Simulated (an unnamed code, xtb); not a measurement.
PBE-D3(BJ) against B3LYP (VWN5)-D3(BJ) for GeO2, multiplicity 1. Each level is taken at its own relaxed geometries (xtb for GFN-FF, GFN1-xTB, GFN2-xTB; the unnamed code for the rest; where no basis is named, def2-TZVP; DFT functionals carry a dispersion term only where D3 is named; B3LYP without a tag has the VWN-RPA local term).

The structure compared is the lowest at B3LYP (VWN5)-D3(BJ) among those that both levels reach and that pass the checks made (modes over 15 cm⁻¹, clear bonding, no singlet with degenerate open orbitals and, where defined, T1 under 0.022 for singlets or 0.03 for open shells and <S²> within 0.1 of the pure value). Its geometry at B3LYP (VWN5)-D3(BJ):

```xyz
3

Ge     0.0000     0.0000     0.0000
O      1.6244     0.0000     0.0000
O     -1.6244     0.0000     0.0000
```
Charge 0, spin multiplicity 1.

```csv
quantity,GFN-FF,GFN1-xTB,GFN2-xTB,BLYP/6-31G*,B3LYP/6-31G*,PBE-D3(BJ),B3LYP (VWN5)-D3(BJ)
mean O–Ge bond (Å),1.632,1.589,1.568,1.655,1.631,…,1.624
highest mode (cm⁻¹),-,1022,1023,995,1049,…,1070
harmonic zero-point energy (kcal/mol),-,3.18,3.17,3.06,3.25,…,3.39
```

Q: Estimate the withheld PBE-D3(BJ) values from the levels shown.

A: 
- mean O–Ge bond (Å), PBE-D3(BJ): 1.636
- highest mode (cm⁻¹), PBE-D3(BJ): 1044
- harmonic zero-point energy (kcal/mol), PBE-D3(BJ): 3.30

PBE-D3(BJ) − B3LYP (VWN5)-D3(BJ): mean O–Ge bond (Å) +0.012; highest mode (cm⁻¹) -26; harmonic zero-point energy (kcal/mol) -0.10.

A dash: that level gave no like point that passes the checks, or, for GFN-FF, its modes and saddle points are not compared.

The ab initio and DFT runs are restricted. Only some starts were tried; other isomers or loose complexes may lie lower. Modes are matched by rank, not by symmetry. CCSD(T) was run as well, but none of its ends passes the checks.

B3LYP (VWN5)-D3(BJ) is itself an approximate functional, so these are differences between two approximations. Differences are taken before rounding.
GFN-FF builds its bonding topology from the geometry at which each relaxation starts.
Bonds are judged by distance (1.2 times the sum of covalent radii, 1.32 for bridging hydrogen, 1.5 where pieces are held stiffly; atoms across a flat four-ring of two O, N, S or halogen bridges, and doubly bridged s-block atoms, are not joined).
